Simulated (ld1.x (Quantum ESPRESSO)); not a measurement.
# Building the TM potential for europium (Eu) (PBE, scalar-relativistic).

The input file (ld1.x (Quantum ESPRESSO) 7.5):

```
&input
   title='Eu', zed=63., rel=1, dft='PBE', iswitch=3,
   config='[Xe] 4f7 5d0 6s2 6p0',
   nld=4, rlderiv=4.20, eminld=-4.0, emaxld=5.0, deld=0.02
 /
 &inputp
   pseudotype=2, tm=.true., lloc=0,
   nlcc=.true., new_core_ps=.true.,
   file_pseudopw='Eu.UPF', file_wfcaegen='ae.wfc', file_wfcncgen='nc.wfc', file_beta='beta', file_chi='chi'
 /
4
5P  2  1   6.00   0.00  2.65  2.65  0.0
5D  3  2   0.00   0.00  3.35  3.35  0.0
4F  4  3   7.00   0.00  1.25  1.25  0.0
6S  1  0   2.00   0.00  3.85  3.85  0.0
 &test
   configts(1)='4f7 5p6 5d0 6s2 6p0'
 /
```

Command:

```bash
ld1.x < Eu.in > Eu.out
```

Resulting log (shortened: banner, matrices, multipoles, cross overlaps and the repeated all-electron block are left out):

```
[... start of the log left out ...]
     ------------------------ End of All-electron run ------------------------

     --------------------- Generating NC pseudopotential ---------------------

      Generating local pot.: lloc=0, matching radius rcloc =   3.8500

      Computing core charge for nlcc:

       r > 0.90 : true rho core
      Core charge pseudized with two Bessel functions
      Integrated core pseudo-charge :  25.40

      Wfc   5P  rcut= 2.669  Using Troullier-Martins method

      Wfc   5D  rcut= 3.343  Using Troullier-Martins method

      Wfc   4F  rcut= 1.261  Using Troullier-Martins method

     ------------------- End of pseudopotential generation -------------------

     Computing logarithmic derivative in   4.21283

       Warning: n=4, l=3 expected 0 nodes, found 1
       Setting wfc to zero for this iteration
       (This warning will only be printed once per wavefunction)

       Warning: n=2, l=1 expected 0 nodes, found 1
       Setting wfc to zero for this iteration
       (This warning will only be printed once per wavefunction)

 %%%%%%%%%%%%%%%%%%%%%%%%%%%%%%%%%%%%%%%%%%%%%%%%%%%%%%%%%%%%%%%%%%%%%%%%%%%%%%
     Error in routine run_pseudo (1):
     Errors in PS-KS equation
 %%%%%%%%%%%%%%%%%%%%%%%%%%%%%%%%%%%%%%%%%%%%%%%%%%%%%%%%%%%%%%%%%%%%%%%%%%%%%%

     stopping ...
```

The run stopped because the pseudo-atom solver did not find the valence states with the expected number of nodes, which is the usual sign of a ghost state.

The run took about 0.61 s on one core of a shared server CPU.
